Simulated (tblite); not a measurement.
Parent: `[F:1][C:2]([F:3])([Cl:4])[C@H:5]1[CH2:6][O:7]1` with F1–C2–C5–C6 -167°, C3H3ClF2O.

Computed geometry: GFN2-xTB, gas phase. One conformer each, not checked by frequencies here.

```csv
coordinate of the parent,value
F1–C2,1.345 Å
C2–F3,1.352 Å
C2–Cl4,1.776 Å
C2–C5,1.517 Å
C5–C6,1.465 Å
C6–O7,1.396 Å
C5–O7,1.384 Å
F1–C2–F3,105.3°
F1–C2–Cl4,108.8°
F1–C2–C5,110.9°
F3–C2–Cl4,108.8°
F3–C2–C5,109.8°
Cl4–C2–C5,112.9°
C2–C5–C6,120.4°
C2–C5–O7,118.2°
C6–C5–O7,58.6°
C5–C6–O7,57.8°
C5–O7–C6,63.6°
```

Problem. How does the shared frame change in `[F:1][C@@H:2]([Cl:3])[C@@H:4]1[CH2:5][O:6]1` with F1–C2–C4–C5 170°, C3H4ClFO? Atoms pair as F1 = F1, C2 = C2, Cl4 = Cl3, C5 = C4, C6 = C5, O7 = O6 (parent first).

Solution. 
```
   parent   relative  value in the relative  change
    F1–C2      F1–C2                1.356 Å  +0.011
   C2–Cl4     C2–Cl3                1.788 Å  +0.012
    C2–C5      C2–C4                1.510 Å  -0.007
    C5–C6      C4–C5                1.465 Å   0.000
    C6–O7      C5–O6                1.396 Å   0.000
    C5–O7      C4–O6                1.392 Å  +0.008
F1–C2–Cl4  F1–C2–Cl3                 107.8°    -1.0
 F1–C2–C5   F1–C2–C4                 110.5°    -0.4
Cl4–C2–C5  Cl3–C2–C4                 109.8°    -3.1
 C2–C5–C6   C2–C4–C5                 120.0°    -0.4
 C2–C5–O7   C2–C4–O6                 116.9°    -1.3
 C6–C5–O7   C5–C4–O6                  58.5°    -0.1
 C5–C6–O7   C4–C5–O6                  58.2°    +0.4
 C5–O7–C6   C4–O6–C5                  63.4°    -0.2
```

Of the parent's bonds, F1–C2 and C2–Cl4 change most and about equally (+0.011 to +0.012 Å). Point group C1 → C1.

Problem. How does the shared frame change in `[F:1][C:2]([F:3])([Cl:4])[C@@H:5]1[CH2:6][CH2:7][O:8]1` with F1–C2–C5–C6 -179°, C4H5ClF2O? Atoms pair as F1 = F1, C2 = C2, F3 = F3, Cl4 = Cl4, C5 = C5 (parent first).

Solution. 
| parent | relative | value in the relative | change |
| --- | --- | --- | --- |
| F1–C2 | F1–C2 | 1.343 Å | -0.002 |
| C2–F3 | C2–F3 | 1.351 Å | -0.001 |
| C2–Cl4 | C2–Cl4 | 1.776 Å | 0.000 |
| C2–C5 | C2–C5 | 1.531 Å | +0.014 |
| F1–C2–F3 | F1–C2–F3 | 105.7° | +0.4 |
| F1–C2–Cl4 | F1–C2–Cl4 | 108.5° | -0.3 |
| F1–C2–C5 | F1–C2–C5 | 111.8° | +0.9 |
| F3–C2–Cl4 | F3–C2–Cl4 | 108.5° | -0.3 |
| F3–C2–C5 | F3–C2–C5 | 109.7° | -0.1 |
| Cl4–C2–C5 | Cl4–C2–C5 | 112.3° | -0.6 |

Of the parent's bonds, C2–C5 changes most (+0.014 Å). Bonds of the relative outside the shared frame: C5–C6 1.531, C6–C7 1.533, C7–O8 1.436, C5–O8 1.416 Å. Point group C1 → C1.

Problem. How does the shared frame change in `[CH2:1]=[CH:2][C@:3]1([C:4]([F:5])([F:6])[Cl:7])[CH2:8][O:9]1` with C1–C2–C3–C4 -145°, C2–C3–C4–F5 -178°, C5H5ClF2O? Atoms pair as F1 = F5, C2 = C4, F3 = F6, Cl4 = Cl7, C5 = C3, C6 = C8, O7 = O9 (parent first).

Solution. 
| parent | relative | value in the relative | change |
| --- | --- | --- | --- |
| F1–C2 | F5–C4 | 1.341 Å | -0.004 |
| C2–F3 | C4–F6 | 1.350 Å | -0.002 |
| C2–Cl4 | C4–Cl7 | 1.783 Å | +0.007 |
| C2–C5 | C4–C3 | 1.522 Å | +0.005 |
| C5–C6 | C3–C8 | 1.476 Å | +0.011 |
| C6–O7 | C8–O9 | 1.397 Å | +0.001 |
| C5–O7 | C3–O9 | 1.392 Å | +0.008 |
| F1–C2–F3 | F5–C4–F6 | 105.7° | +0.4 |
| F1–C2–Cl4 | F5–C4–Cl7 | 108.7° | -0.1 |
| F1–C2–C5 | F5–C4–C3 | 112.7° | +1.8 |
| F3–C2–Cl4 | F6–C4–Cl7 | 108.3° | -0.5 |
| F3–C2–C5 | F6–C4–C3 | 110.5° | +0.7 |
| Cl4–C2–C5 | Cl7–C4–C3 | 110.7° | -2.2 |
| C2–C5–C6 | C4–C3–C8 | 117.8° | -2.6 |
| C2–C5–O7 | C4–C3–O9 | 115.2° | -3.0 |
| C6–C5–O7 | C8–C3–O9 | 58.2° | -0.4 |
| C5–C6–O7 | C3–C8–O9 | 57.9° | +0.1 |
| C5–O7–C6 | C3–O9–C8 | 63.9° | +0.3 |

Of the parent's bonds, C5–C6 changes most (+0.011 Å). Bonds of the relative outside the shared frame: C1=C2 1.320, C2–C3 1.488 Å. Point group C1 → C1.

Timing: 4 timed runs behind this (GFN2-xTB geometry optimisation; inputs of 10 to 14 atoms) took 0.28 to 1.3 s of wall time each, on one thread of Arm Neoverse N1. The hosts were shared, so the times are rough.
